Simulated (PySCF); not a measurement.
C2H6NO, charge +1. Atoms are numbered in the order given.

```xyz
10

C     -0.3816    -1.3722     0.0000
C      0.0153     0.0605     0.0000
N     -0.8572     1.0308     0.0000
O      1.2636     0.4208     0.0000
H      0.0389    -1.8665     0.8919
H     -1.4710    -1.5003     0.0000
H      0.0389    -1.8665    -0.8919
H     -0.5482     2.0045     0.0000
H     -1.8566     0.8426     0.0000
H      1.8881    -0.3256     0.0000
```
Charge +1, spin multiplicity 1.

The structure is a stationary point at B3LYP-D3(BJ)/def2-SVP. The isomer is the one that the SMILES or the coordinates give; other isomers of the formula were not compared. Other conformers were not sampled.

The numbers are results of PBE/def2-TZVP run with PySCF, not measurements.

ESP charges are fitted to the potential on shells at 1.4 to 2.0 van der Waals radii. Atomic charges (e):

```
atom  meta-Löwdin    IAO  ESP fit  Löwdin  Mulliken
----  -----------  -----  -------  ------  --------
C1          -0.39  -0.48    -0.62   -0.23     -0.38
C2           0.44   0.46     0.62   -0.36      0.31
N3          -0.26  -0.35    -0.63    0.17     -0.27
O4          -0.33  -0.35    -0.39    0.25     -0.23
H5           0.18   0.22     0.23    0.17      0.20
H6           0.17   0.20     0.24    0.16      0.17
H7           0.18   0.22     0.23    0.17      0.20
H8           0.30   0.34     0.44    0.22      0.31
H9           0.30   0.34     0.42    0.22      0.30
H10          0.40   0.42     0.46    0.24      0.38
```

Computed Mayer and Wiberg (Löwdin basis) orders of the bonds:
```json
[
 {"bond": "C1–C2", "Mayer": "1.05", "Wiberg": "1.31"},
 {"bond": "C2–N3", "Mayer": "1.56", "Wiberg": "1.91"},
 {"bond": "C2–O4", "Mayer": "1.40", "Wiberg": "1.94"},
 {"bond": "C1–H5", "Mayer": "0.91", "Wiberg": "0.85"},
 {"bond": "C1–H6", "Mayer": "0.95", "Wiberg": "0.87"},
 {"bond": "C1–H7", "Mayer": "0.91", "Wiberg": "0.85"},
 {"bond": "N3–H8", "Mayer": "0.87", "Wiberg": "0.87"},
 {"bond": "N3–H9", "Mayer": "0.88", "Wiberg": "0.88"},
 {"bond": "O4–H10", "Mayer": "0.84", "Wiberg": "0.93"}
]
```
